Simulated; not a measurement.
`C=[CH][AlH][CH2][SiH3]` + `CO[SiH](N)F` → `C=C[Si](N)(F)OC` + `[AlH2][CH2][SiH3]`  (formal exchange of groups at a C–Al bond)

Gas-phase electronic energies from the program, PBE0-D4/def2-TZVP geometries. CCSD(T)/CBS is the MP2 limit (def2-TZVPP, def2-QZVPP) plus CCSD(T) − MP2 in def2-TZVPP, frozen cores. DFT in def2-TZVPP. Each species was taken in one conformer, which may not be the lowest.

`C=[CH][AlH][CH2][SiH3]`:

Z-matrix (Å, degrees):
```
C
Si 1 1.864
Al 1 1.952 2 113.8
H 1 1.096 2 108.2 3 120.8
H 1 1.096 2 107.9 3 -122.9
H 2 1.490 1 113.0 3 -170.4
H 2 1.489 1 110.2 3 68.7
H 2 1.492 1 110.6 3 -49.8
C 3 1.941 1 118.8 2 -79.4
H 3 1.589 1 119.9 2 99.5
C 9 1.336 3 121.0 1 2.6
H 9 1.091 3 122.6 1 -178.3
H 11 1.089 9 123.0 3 179.2
H 11 1.088 9 122.0 3 -0.5
```

`CO[SiH](N)F`:

```xyz
11

C    -0.226    1.889    0.166
O     0.101    0.671   -0.466
Si   -0.231   -0.806    0.128
N     0.707   -1.898   -0.747
F     0.088   -0.755    1.699
H     0.106    1.903    1.208
H    -1.306    2.070    0.139
H     0.273    2.695   -0.373
H    -1.655   -1.194    0.052
H     0.493   -2.880   -0.781
H     1.652   -1.695   -1.026
```

`C=C[Si](N)(F)OC`:

```xyz
15

C    -0.493   -2.492   -0.315
C     0.346   -1.808    0.458
Si    0.596    0.013    0.335
N     0.229    0.915    1.729
F     2.149    0.326    0.105
O    -0.283    0.486   -0.948
C    -0.469    1.821   -1.363
H    -0.636   -3.564   -0.207
H    -1.068   -2.001   -1.093
H     0.899   -2.350    1.224
H    -0.651    0.842    2.209
H     0.957    1.290    2.313
H     0.371    2.153   -1.981
H    -1.382    1.872   -1.959
H    -0.566    2.496   -0.507
```

`[AlH2][CH2][SiH3]`:

Z-matrix (Å, degrees):
```
C
Si 1 1.866
Al 1 1.948 2 113.8
H 1 1.096 2 107.7 3 121.8
H 1 1.096 2 107.7 3 -121.7
H 2 1.489 1 112.7 3 180.0
H 2 1.490 1 110.3 3 59.2
H 2 1.490 1 110.3 3 -59.3
H 3 1.587 1 119.9 2 89.7
H 3 1.587 1 119.9 2 -89.6
```

Problem. Is it downhill or uphill in electronic energy at CCSD(T)/CBS, and by how much? (Estimate.)

Solution. Computed: Uphill: ΔE = +0.03 eV.

Problem. What do these levels give: r2SCAN-D4, PBE0-D4, ωB97X-V, ωB97M-V, PBE, PBE0, MP2/def2-TZVPP, SCS-MP2/def2-TZVPP, CCSD/def2-TZVPP, HF/def2-QZVPP, HF/CBS(def2), CCSD/CBS(def2)? (Best estimate.)

Solution. The program gave: r2SCAN-D4 0.02, PBE0-D4 0.00, ωB97X-V 0.00, ωB97M-V 0.01, PBE 0.03, PBE0 0.02, MP2/def2-TZVPP 0.04, SCS-MP2/def2-TZVPP 0.04, CCSD/def2-TZVPP 0.02, HF/def2-QZVPP 0.02, HF/CBS(def2) 0.02, CCSD/CBS(def2) 0.03 eV.

Largest T1 diagnostic among the species: 0.011.

The D4 term adds −0.03 eV with B3LYP and −0.02 eV with PBE0; it sums over pairs of atoms, weighted by their polarisabilities, and B3LYP, whose exchange is more repulsive, gets the larger term.

B3LYP here is the variant with VWN-RPA as its local correlation; programs differ in this.

Wall times of runs on species here (10 to 15 atoms): PBE0-D4/def2-TZVPP single point (4 runs), 1.5 to 3.7 s each on 2 to 4 threads, plus one NVIDIA H100 GPU for one of the runs; wB97X-V/def2-TZVPP single point (4 runs), 3.4 to 9.5 s each on 2 to 4 threads, plus one NVIDIA H100 GPU for one of the runs; B97M-V/def2-TZVPP single point (2 runs), 4.2 to 4.6 s each on 2 to 4 threads; MP2/def2-QZVPP single point (4 runs), 4.5 to 27 s each on 2 to 4 threads, plus one NVIDIA H100 GPU for one of the runs; PBE0-D4/def2-TZVP relaxation (4 runs), 10 to 63 s each on 2 to 4 threads, plus one NVIDIA H100 GPU for one of the runs; PBE0-D4/def2-TZVP vibrational analysis (2 runs), 61 to 87 s each on 2 to 4 threads. They ran on various AMD EPYC, Arm Neoverse and Intel Xeon processors (where recorded). Some hosts and some GPUs were shared, and the program was a development build.
